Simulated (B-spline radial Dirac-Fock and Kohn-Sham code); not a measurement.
Compton profile of Bk³⁶⁺

System: Bk³⁶⁺, 1s2 2s2 2p6 3s2 3p6 3d10 4s2 4p6 4d10 4f14 5s1.

The computed values come from a radial atomic solver: the impulse approximation on configuration-average Dirac-Fock orbitals. pz is in atomic units of momentum; subshell profiles are per electron, for a selection of subshells; open shells are spread over both j values by their weights.

```tsv
pz	J total	J 2s1/2	J 2p3/2	J 3p1/2	J 5s1/2
0	2.596	0.0246	0.0143	0.0312	0.176
0.45	2.586	0.0246	0.0143	0.0312	0.170
0.66	2.576	0.0246	0.0143	0.0312	0.162
0.96	2.555	0.0245	0.0143	0.0312	0.148
1.4	2.514	0.0245	0.0143	0.0312	0.122
2	2.446	0.0243	0.0143	0.0312	0.0840
3	2.326	0.0240	0.0143	0.0311	0.0402
4.3	2.157	0.0234	0.0143	0.0308	0.0260
6.3	1.809	0.0222	0.0143	0.0295	0.0210
9.2	1.239	0.0198	0.0141	0.0255	0.00522
13	0.7356	0.0161	0.0136	0.0175	0.00365
19	0.3666	0.0102	0.0121	0.00659	0.000832
28	0.1591	0.00409	0.00859	0.00141	0.000366
41	0.06191	0.000984	0.00413	0.00110	0.000114
60	0.02203	0.000578	0.00118	0.000604	1.30e-05
88	0.007734	0.000460	0.000202	0.000165	1.04e-05
130	0.002537	0.000200	2.32e-05	3.14e-05	4.84e-06
```

J(0) = 2.596. The 4f7/2 subshell gives the largest part, 13 %.

Mean momentum ⟨p⟩ by subshell (a.u.): 1s1/2 124, 2s1/2 43.9, 2p1/2 56.7, 2p3/2 44.0, 3s1/2 21.6, 3p1/2 25.7, 3p3/2 21.9, 3d3/2 26.3, 3d5/2 25.2, 4s1/2 11.7, 4p1/2 13.2, 4p3/2 11.7, 4d3/2 13.3, 4d5/2 12.9, 4f5/2 14.3, 4f7/2 14.1, 5s1/2 7.06.
